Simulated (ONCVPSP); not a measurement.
**Building the ONCV potential for I (PBE, scalar-relativistic).**

Input for ONCVPSP 4.0.1:

```
# ATOM AND REFERENCE CONFIGURATION
# atsym  z   nc   nv     iexc    psfile
  I 53.00    9    2        4      upf
#
#   n    l    f
    1    0    2.00
    2    0    2.00
    2    1    6.00
    3    0    2.00
    3    1    6.00
    3    2   10.00
    4    0    2.00
    4    1    6.00
    4    2   10.00
    5    0    2.00
    5    1    4.00
#
# PSEUDOPOTENTIAL AND OPTIMIZATION
# lmax
    2
#
#   l,   rc,      ep,       ncon, nbas, qcut
    0    1.85    0.00    4    7    3.10
    1    1.75    0.00    4    9    4.20
    2    1.95    0.46    4    9    5.30
#
# LOCAL POTENTIAL
# lloc, lpopt,  rc(5),   dvloc0
    4    2    1.40    1.00
#
# VANDERBILT-KLEINMAN-BYLANDER PROJECTORs
# l, nproj, debl
    0    2    1.90
    1    2    3.70
    2    2    2.90
#
# MODEL CORE CHARGE
# icmod, fcfact, rcfact
    0    0.00    0.00
#
# LOG DERIVATIVE ANALYSIS
# epsh1, epsh2, depsh
   -2.00    5.00    0.02
#
# OUTPUT GRID
# rlmax, drl
    6.00    0.01
#
# TEST CONFIGURATIONS
# ncnf
    4
# nvcnf
#   n    l    f
    2
    5    0    2.00
    5    1    5.00
#
    2
    5    0    2.00
    5    1    3.00
#
    2
    5    0    2.00
    5    1    2.00
#
    2
    5    0    1.00
    5    1    5.00
#
```

Command:

```bash
oncvpsp.x < I.dat > I.out
```

Output (shortened: citation, most of the input echo, consistency checks and plot data are left out):

```
ONCVPSP  (Optimized Norm-Conservinng Vanderbilt PSeudopotential)
scalar-relativistic version 4.0.1

#   n    l    f        energy (Ha)
    1    0    2.00    -1.2125351E+03
    2    0    2.00    -1.8763889E+02
    2    1    6.00    -1.6844431E+02
    3    0    2.00    -3.8153273E+01
    3    1    6.00    -3.1933911E+01
    3    2   10.00    -2.2622277E+01
    4    0    2.00    -6.9883253E+00
    4    1    6.00    -5.0394691E+00
    4    2   10.00    -2.1981276E+00
    5    0    2.00    -9.6468162E-01
    5    1    4.00    -5.6407253E-01

Reference configufation results
  iterations    25
  all-electron total energy (Ha)   -7.11598780D+03

Begin loop to  construct optimized pseudo wave functions
and semi-local pseudopoentials for all angular momenta

   Wellstate for l =  0  n =  7
     eigenvalue =   0.9353
     asymptotic potential =   1.4353
     half-point radius =  4.6751

Calculating optimized projector #   1

 for l=   0

    Fraction of norm inside rc  0.499994
    Optimizing pswf for qcut=   3.11 a_B^-1,  ecut=   4.83 Ha
    Residual kinetic energy error=  2.34D-02 Ha

    Energy error per electron        Cutoff
         Ha          eV             Ha
         0.01000     0.27211        7.25
         0.00100     0.02721       28.77
         0.00010     0.00272       35.46
         0.00001     0.00027       45.86

Calculating optimized projector #   2

 for l=   0

    Fraction of norm inside rc  0.080784
    Optimizing pswf for qcut=   3.11 a_B^-1,  ecut=   4.83 Ha
    Residual kinetic energy error=  2.99D-02 Ha

    Energy error per electron        Cutoff
         Ha          eV             Ha
         0.01000     0.27211        6.09
         0.00100     0.02721       16.44
         0.00010     0.00272       33.18
         0.00001     0.00027       51.75

   Wellstate for l =  1  n =  7
     eigenvalue =   3.1359
     asymptotic potential =   3.6359
     half-point radius =  3.1188

Calculating optimized projector #   1

 for l=   1

    Fraction of norm inside rc  0.243513
    Optimizing pswf for qcut=   4.21 a_B^-1,  ecut=   8.86 Ha
    Residual kinetic energy error=  6.08D-04 Ha

    Energy error per electron        Cutoff
         Ha          eV             Ha
         0.01000     0.27211        4.98
         0.00100     0.02721        8.35
         0.00010     0.00272       17.40
         0.00001     0.00027       58.93

Calculating optimized projector #   2

 for l=   1

    Fraction of norm inside rc  0.093119
    Optimizing pswf for qcut=   4.21 a_B^-1,  ecut=   8.86 Ha
    Residual kinetic energy error=  2.53D-02 Ha

    Energy error per electron        Cutoff
         Ha          eV             Ha
         0.01000     0.27211       12.37
         0.00100     0.02721       93.83
         0.00010     0.00272      116.27
         0.00001     0.00027      149.84

   Wellstate for l =  2  n =  6
     eigenvalue =   0.4600
     asymptotic potential =   0.9600
     half-point radius =  5.6152

   Wellstate for l =  2  n =  7
     eigenvalue =   3.3600
     asymptotic potential =   3.8600
     half-point radius =  3.4377

Calculating optimized projector #   1

 for l=   2

    Fraction of norm inside rc  0.101829
    Optimizing pswf for qcut=   5.30 a_B^-1,  ecut=  14.07 Ha
    Residual kinetic energy error=  3.76D-04 Ha

    Energy error per electron        Cutoff
         Ha          eV             Ha
         0.01000     0.27211        2.85
         0.00100     0.02721       10.70
         0.00010     0.00272       52.63
         0.00001     0.00027       82.61

Calculating optimized projector #   2

 for l=   2

    Fraction of norm inside rc  0.126728
    Optimizing pswf for qcut=   5.30 a_B^-1,  ecut=  14.07 Ha
    Residual kinetic energy error=  5.54D-02 Ha

    Energy error per electron        Cutoff
         Ha          eV             Ha
         0.01000     0.27211       63.00
         0.00100     0.02721      101.56
         0.00010     0.00272      126.42
         0.00001     0.00027      183.68

Construct Vanderbilt / Kleinmman-Bylander projectors

B matrix Hermiticity error, ll=   0
   1   2   -1.4283E-04

  Orthonormal projector coefficients  6.5049E+00  1.6252E+00

B matrix Hermiticity error, ll=   1
   1   2   -2.7616E-04

  Orthonormal projector coefficients  6.6905E+00  1.4470E+00

B matrix Hermiticity error, ll=   2
   1   2    1.4860E-04

  Orthonormal projector coefficients  1.5987E+01  1.5332E+00

Pseudoatom total energy  -11.018554

Diagnostic tests using Vanderbilt-Kleinman-Bylander pseudopotentials
  1 or more projectors used as specified by nproj input data

   l    rcore       rmatch      e in        delta e   norm test  slope test

   0   1.8594258   1.9158819  -0.9646816  -0.0000047   1.0000588   1.0000781
   0   1.8594258   1.9158819   0.9353184  -0.0000002   1.0003048   1.0003048

   1   1.7514552   1.8046332  -0.5640725   0.0000022   1.0000406   1.0000224
   1   1.7514552   1.8046332   3.1359275   0.0000016   1.0004497   1.0004497

   2   1.9505752   2.0097988   0.4600000   0.0000174   1.0001434   1.0001434
   2   1.9505752   2.0097988   3.3600000  -0.0000018   1.0003523   1.0003523

 Testing for bound ghosts
   n   l    E NL Schr. Eq   E Basis Diag.   E Cutoff

   1   0       -0.964686       -0.964162     54.15

   2   1       -0.564070       -0.556339    128.04

   3   2       -0.147865       -0.090412    115.94

 Testing for highly-localized positive-energy ghosts
       l    <radius>/rc     E Basis Diag.   E Cutoff

       0        0.455440        3.518564     54.15  WARNING - GHOST(+)

       1        0.975579        6.363619    128.04  WARNING - GHOST(+)

Test configuration 0

   n   l     f        eae           eps        diff
   1   0  2.0000-1212.53510118
   2   0  2.0000 -187.63889398
   2   1  6.0000 -168.44431142
   3   0  2.0000  -38.15327342
   3   1  6.0000  -31.93391085
   3   2 10.0000  -22.62227744
   4   0  2.0000   -6.98832530
   4   1  6.0000   -5.03946913
   4   2 10.0000   -2.19812760
   5   0  2.0000   -0.96468162   -0.96468637   -4.75D-06
   5   1  4.0000   -0.56407253   -0.56407030    2.24D-06

    Total energies and differences
      AE_ref= -7.11598780D+03  AE_tst= -7.11598780D+03  dif=  0.00D+00
      PS_ref= -1.10185536D+01  PS_tst= -1.10185536D+01  dif=  1.78D-14
      PSP excitation error= -1.78D-14

Test configuration 1

   n   l     f        eae           eps        diff
   1   0  2.0000-1212.17912322
   2   0  2.0000 -187.28460533
   2   1  6.0000 -168.08982013
   3   0  2.0000  -37.79988861
   3   1  6.0000  -31.58050856
   3   2 10.0000  -22.26885795
   4   0  2.0000   -6.63673599
   4   1  6.0000   -4.68808496
   4   2 10.0000   -1.84770970
   5   0  2.0000   -0.63971309   -0.63958414    1.29D-04
   5   1  5.0000   -0.26040395   -0.26025622    1.48D-04

    Total energies and differences
      AE_ref= -7.11598780D+03  AE_tst= -7.11639687D+03  dif= -4.09D-01
      PS_ref= -1.10185536D+01  PS_tst= -1.14276353D+01  dif= -4.09D-01
      PSP excitation error=  1.35D-05

Test configuration 2

   n   l     f        eae           eps        diff
   1   0  2.0000-1212.94163381
   2   0  2.0000 -188.04228087
   2   1  6.0000 -168.84806038
   3   0  2.0000  -38.55495309
   3   1  6.0000  -32.33562081
   3   2 10.0000  -23.02402976
   4   0  2.0000   -7.38650069
   4   1  6.0000   -5.43720523
   4   2 10.0000   -2.59398567
   5   0  2.0000   -1.32312434   -1.32351048   -3.86D-04
   5   1  3.0000   -0.89966770   -0.90008604   -4.18D-04

    Total energies and differences
      AE_ref= -7.11598780D+03  AE_tst= -7.11525846D+03  dif=  7.29D-01
      PS_ref= -1.10185536D+01  PS_tst= -1.02888171D+01  dif=  7.30D-01
      PSP excitation error= -3.91D-04

Test configuration 3

   n   l     f        eae           eps        diff
   1   0  2.0000-1213.39139915
   2   0  2.0000 -188.48727061
   2   1  6.0000 -169.29358926
   3   0  2.0000  -38.99731861
   3   1  6.0000  -32.77803069
   3   2 10.0000  -23.46651357
   4   0  2.0000   -7.82340321
   4   1  6.0000   -5.87338758
   4   2 10.0000   -3.02725608
   5   0  2.0000   -1.70752607   -1.70826118   -7.35D-04
   5   1  2.0000   -1.26029889   -1.26113520   -8.36D-04

    Total energies and differences
      AE_ref= -7.11598780D+03  AE_tst= -7.11418064D+03  dif=  1.81D+00
      PS_ref= -1.10185536D+01  PS_tst= -9.21005132D+00  dif=  1.81D+00
      PSP excitation error= -1.34D-03

Test configuration 4

   n   l     f        eae           eps        diff
   1   0  2.0000-1212.58739042
   2   0  2.0000 -187.69053585
   2   1  6.0000 -168.49571052
   3   0  2.0000  -38.20567518
   3   1  6.0000  -31.98627095
   3   2 10.0000  -22.67461437
   4   0  2.0000   -7.03974254
   4   1  6.0000   -5.09041391
   4   2 10.0000   -2.24700566
   5   0  1.0000   -0.99220451   -0.99188768    3.17D-04
   5   1  5.0000   -0.58580080   -0.58570048    1.00D-04

    Total energies and differences
      AE_ref= -7.11598780D+03  AE_tst= -7.11558430D+03  dif=  4.04D-01
      PS_ref= -1.10185536D+01  PS_tst= -1.06151263D+01  dif=  4.03D-01
      PSP excitation error=  7.97D-05
```

The run took about 2.9 s on one core of a shared server CPU.
